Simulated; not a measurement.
Al(H)2(Me)(AsH3) (CH₈AlAs), SMILES [AsH3].[AlH2][CH3] (of its parts, which are bonded in the computed structure), neutral, multiplicity 1.

Geometry optimised at ωB97X-D3(BJ)/def2-SVP. The structure was generated by enumeration; whether it is a known compound was not checked.

Two levels are set side by side: PBE/def2-SVPD and PBE0/def2-SVPD. Energy differences of separate SCF runs at the same geometry; the states with an electron removed or added have multiplicity 2 and 2. Differences are taken from unrounded values.

```tsv
quantity	PBE
vertical ionisation energy (eV)	9.26
vertical singlet–triplet gap (eV)	5.56
```

### Question
These are the PBE values. What does PBE0 give? (An estimate is asked for; the answer gives what the named calculation found.)

### Answer

```tsv
quantity	PBE0	PBE minus PBE0
vertical ionisation energy (eV)	9.52	-0.26
vertical singlet–triplet gap (eV)	6.04	-0.48
```
